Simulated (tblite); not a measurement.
Compound: C4H7F3SeSi.
Numbering: `[CH2:1]=[CH:2][CH2:3][SiH2:4][Se:5][C:6]([F:7])([F:8])[F:9]` (hydrogens: H10, H11 on C1; H12 on C2; H13, H14 on C3; H15, H16 on Si4)

Computed with GFN2-xTB (tblite), gas phase: L-BFGS steps from a force-field or distance-geometry start until the largest atomic force falls under 0.01 eV/Å.

Step 36: E = -849.9100 eV
```
atom  x, y, z in Å  |  force x, y, z in eV/Å
C1     -2.4943   -1.2932    0.0441    0.011  -0.009  -0.011
C2     -1.8291   -0.3346    0.6628    0.015  -0.026   0.014
C3     -1.4658    0.9749    0.0433   -0.027  -0.014   0.024
Si4     0.2345    0.7536   -0.7810    0.015  -0.010   0.056
Se5     1.5397   -0.0864    0.9535   -0.023   0.025  -0.044
C6      3.1010   -0.1916   -0.1821   -0.003  -0.002   0.008
F7      2.9120   -1.0496   -1.1915    0.052  -0.011  -0.008
F8      3.4000    0.9865   -0.7413    0.046  -0.001   0.010
F9      4.1614   -0.5957    0.5018    0.019  -0.008  -0.022
H10    -2.6953   -2.2407    0.5131   -0.040   0.026  -0.011
H11    -2.8640   -1.1590   -0.9604   -0.030  -0.016   0.040
H12    -1.4436   -0.4877    1.6655   -0.029  -0.011  -0.016
H13    -2.1924    1.2726   -0.7087   -0.025  -0.022  -0.005
H14    -1.4274    1.7477    0.8093    0.000   0.051  -0.022
H15     0.1932   -0.2812   -1.8135    0.020  -0.004  -0.014
H16     0.8626    1.9933   -1.2358   -0.002   0.033   0.001
```

Step 37: E = -849.9106 eV
```
atom  x, y, z in Å  |  force x, y, z in eV/Å
C1     -2.4967   -1.2918    0.0468   -0.004  -0.053  -0.013
C2     -1.8262   -0.3364    0.6619    0.020   0.036   0.000
C3     -1.4668    0.9733    0.0426   -0.007   0.005  -0.004
Si4     0.2352    0.7542   -0.7800    0.001   0.003   0.027
Se5     1.5380   -0.0869    0.9521   -0.005   0.019  -0.049
C6      3.1009   -0.1915   -0.1831   -0.002  -0.007   0.035
F7      2.9160   -1.0507   -1.1921    0.045   0.012  -0.007
F8      3.4032    0.9874   -0.7389    0.034  -0.016  -0.001
F9      4.1581   -0.5962    0.5055    0.034  -0.012  -0.020
H10    -2.6968   -2.2400    0.5120   -0.039  -0.008   0.023
H11    -2.8720   -1.1558   -0.9531   -0.056   0.002  -0.032
H12    -1.4336   -0.4888    1.6592   -0.004  -0.035   0.065
H13    -2.1935    1.2674   -0.7105   -0.025  -0.014  -0.007
H14    -1.4294    1.7482    0.8065   -0.007   0.044  -0.017
H15     0.1941   -0.2788   -1.8152    0.021   0.003  -0.007
H16     0.8619    1.9955   -1.2348   -0.006   0.022   0.006
```

Step 38: E = -849.9112 eV
```
atom  x, y, z in Å  |  force x, y, z in eV/Å
C1     -2.5009   -1.2902    0.0501    0.004  -0.037  -0.007
C2     -1.8180   -0.3393    0.6594    0.004   0.027   0.006
C3     -1.4676    0.9721    0.0393    0.011   0.013  -0.013
Si4     0.2363    0.7563   -0.7814   -0.013   0.018  -0.012
Se5     1.5321   -0.0893    0.9500    0.011   0.010  -0.040
C6      3.0984   -0.1916   -0.1801    0.017  -0.010   0.033
F7      2.9195   -1.0507   -1.1906    0.035   0.023  -0.004
F8      3.4037    0.9879   -0.7330    0.024  -0.019  -0.004
F9      4.1530   -0.5966    0.5124    0.039  -0.015  -0.012
H10    -2.6946   -2.2405    0.5137   -0.039  -0.015   0.025
H11    -2.8944   -1.1492   -0.9431   -0.039   0.006   0.001
H12    -1.4066   -0.4950    1.6502   -0.031  -0.040   0.025
H13    -2.1963    1.2608   -0.7143   -0.018  -0.013   0.000
H14    -1.4320    1.7495    0.8012   -0.013   0.032  -0.018
H15     0.1954   -0.2741   -1.8205    0.023   0.014   0.005
H16     0.8643    1.9989   -1.2341   -0.014   0.006   0.014
```

Step 39: E = -849.9118 eV
```
atom  x, y, z in Å  |  force x, y, z in eV/Å
C1     -2.5014   -1.2903    0.0502    0.000  -0.028   0.008
C2     -1.8170   -0.3399    0.6593   -0.012   0.022   0.003
C3     -1.4685    0.9722    0.0395    0.016   0.019  -0.022
Si4     0.2360    0.7574   -0.7807   -0.016   0.025  -0.039
Se5     1.5312   -0.0888    0.9480    0.024   0.000  -0.024
C6      3.0985   -0.1919   -0.1802    0.040  -0.010   0.020
F7      2.9231   -1.0511   -1.1912    0.019   0.029  -0.003
F8      3.4061    0.9877   -0.7319    0.012  -0.019  -0.007
F9      4.1528   -0.5971    0.5126    0.040  -0.018   0.007
H10    -2.6964   -2.2401    0.5139   -0.031  -0.021   0.031
H11    -2.8993   -1.1499   -0.9412   -0.031   0.017  -0.006
H12    -1.4046   -0.4969    1.6496   -0.028  -0.039   0.023
H13    -2.1987    1.2584   -0.7137   -0.010  -0.011  -0.002
H14    -1.4326    1.7522    0.7991   -0.019   0.013  -0.015
H15     0.1980   -0.2729   -1.8206    0.019   0.019   0.009
H16     0.8651    1.9998   -1.2338   -0.021   0.000   0.018
```

Task: Estimate the geometry and energy of step 40. (The exact step hangs on the optimiser's Hessian estimate; all steps are aligned on step 39, rigid shifts and turns removed.)

Result: E = -849.9126 eV, largest force 0.068 eV/Å
```
atom  x, y, z in Å  |  force x, y, z in eV/Å
C1     -2.5015   -1.2911    0.0500   -0.011   0.005   0.023
C2     -1.8173   -0.3400    0.6597   -0.032  -0.005   0.001
C3     -1.4695    0.9728    0.0401    0.006   0.013  -0.024
Si4     0.2351    0.7592   -0.7800   -0.013   0.023  -0.059
Se5     1.5314   -0.0876    0.9448    0.036  -0.013   0.001
C6      3.1003   -0.1924   -0.1806    0.067  -0.008  -0.003
F7      2.9288   -1.0513   -1.1926   -0.003   0.031  -0.004
F8      3.4105    0.9872   -0.7313    0.001  -0.014  -0.008
F9      4.1542   -0.5983    0.5121    0.036  -0.019   0.030
H10    -2.7007   -2.2398    0.5144   -0.015  -0.020   0.038
H11    -2.9037   -1.1519   -0.9399   -0.015   0.027  -0.008
H12    -1.4072   -0.4996    1.6506   -0.020  -0.028   0.016
H13    -2.2024    1.2553   -0.7119    0.000  -0.003  -0.011
H14    -1.4335    1.7569    0.7963   -0.024  -0.016  -0.011
H15     0.2025   -0.2713   -1.8196    0.010   0.018   0.004
H16     0.8654    2.0008   -1.2331   -0.022   0.008   0.016
```

The energy changes by -0.0008 eV. The first-order estimate −F·Δx gives -0.0012 eV and the mean of the old and new forces, exact on a quadratic surface, -0.0008 eV. The step makes an angle of 57° with the force vector and moves no atom by more than 0.006 Å.

The cost below is that of the whole relaxation. Hardware: one thread, Arm Neoverse V2 (aarch64), no GPU, on a shared host. Cost: 1.1 s wall.
